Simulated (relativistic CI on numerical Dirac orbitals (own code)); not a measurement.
Calculated levels, Lv CXIII

Method of calculation: Dirac-Coulomb-Breit CI, KLI orbitals optimised for each configuration, a model potential for QED, unscaled Slater integrals (own radial code, finite nucleus).

CI space (outside the closed core 1s2): 2s2, 2s 2p, 2p2, 2p 3s, 2s 3s, 2p 3p, 2s 3p, 2s 3d, 2s 4s, 2s 4p, 2s 4d, 2s 4f, 2s 5s, 2s 5p, 2s 5d, 3s2, 2s 5f, 2s 5g, 3s 3p, 3p2. Levels of other configurations are missing.

```
No.  Configuration  Term  J   E (eV)    %  Next component (%)  Lifetime (s)  jj configuration (%)
  1            2s2    1S  0      0.0   97            2 2p2 3P                         closed (97)
  2          2s 2p   3P°  0    215.9  100                                          2s 2p1/2 (100)
  3          2s 2p   3P°  1    250.6   67              33 1P°      4.81e-10        2s 2p1/2 (100)
  4            2p2    3P  0    725.3   65               32 1S      1.12e-11          2p1/2^2 (97)
  5          2s 2p   3P°  2  14375.5  100                          9.02e-14        2s 2p3/2 (100)
  6          2s 2p   1P°  1  14557.0   67              33 3P°      4.98e-16        2s 2p3/2 (100)
  7            2p2    3P  1  14751.1  100                          6.60e-16     2p1/2 2p3/2 (100)
  8            2p2    1D  2  14756.6   66               34 3P      6.78e-16     2p1/2 2p3/2 (100)
  9            2p2    3P  2  28992.7   66               34 1D      3.34e-16         2p3/2^2 (100)
 10            2p2    1S  0  29125.7   67               33 3P      3.21e-16         2p3/2^2 (100)
 11          2s 3s    3S  1  35252.8  100                          2.74e-16           2s 3s (100)
 12          2s 3s    1S  0  35344.0   98          1 2p 3p 3P      3.47e-16            2s 3s (98)
 13          2s 3p   3P°  1  35354.1   64              32 1P°      2.04e-16         2s 3p1/2 (96)
 14          2s 3p   3P°  0  35371.4   99         1 2p 3s 3P°      1.43e-14         2s 3p1/2 (99)
 15          2p 3s   3P°  0  35524.2   99         1 2s 3p 3P°      3.52e-16         2p1/2 3s (99)
 16          2p 3s   3P°  1  35528.1   64              32 1P°      2.95e-16         2p1/2 3s (96)
 17          2p 3p    3D  1  35536.6   74               22 1P      1.33e-16     2p1/2 3p1/2 (100)
 18          2p 3p    3P  0  35701.1   65               32 1S      1.24e-16      2p1/2 3p1/2 (98)
 19          2s 3p   3P°  2  39571.0  100                          3.24e-15        2s 3p3/2 (100)
 20          2s 3p   1P°  1  39588.9   67              33 3P°      4.46e-16        2s 3p3/2 (100)
 21          2s 3d    3D  2  39619.2   61               38 1D      6.99e-17         2s 3d3/2 (99)
 22          2s 3d    3D  1  39621.4  100                          7.46e-17        2s 3d3/2 (100)
 23          2p 3p    3D  2  39804.9   50               33 1D      8.56e-16      2p1/2 3p3/2 (99)
 24          2p 3p    3P  1  39809.0   50               30 3S      6.11e-16     2p1/2 3p3/2 (100)
 25          2s 3d    3D  3  40445.0  100                          9.60e-17        2s 3d5/2 (100)
 26          2s 3d    1D  2  40471.1   61               38 3D      9.33e-17        2s 3d5/2 (100)
 27          2s 4s    3S  1  46862.6  100                          4.52e-16           2s 4s (100)
 28          2s 4s    1S  0  46895.7  100                          4.72e-16           2s 4s (100)
 29          2s 4p   3P°  1  46900.6   67              33 1P°      3.23e-16        2s 4p1/2 (100)
 30          2s 4p   3P°  0  46905.2  100                          8.31e-16        2s 4p1/2 (100)
```

Energies count from the lowest computed level; ° marks odd parity; lifetimes are radiative, by E1, M1, E2, M2 decay to levels of this space only; some are left blank where a channel outside the calculation adds to the decay or the decay crosses a small, uncertain gap. Filled j subshells are mostly left out of the jj labels.

The mean weight of the leading LS term, summed over parents, in these 30 levels is 80 %, and that of the leading jj configuration (from the same eigenvectors) 99 %, so jj coupling describes them better and the LS labels are nominal.

At this charge energies of transitions that change n are usually good to better than 1 %, and those within a shell (Δn = 0) to a few per cent.

LS names give the leading component of a level, which can be under half, so a name can repeat, a term be missing and a line seem to break the LS rules.

Time and hardware: the run behind this needed 1.1 s of wall time on one thread (processor not recorded).
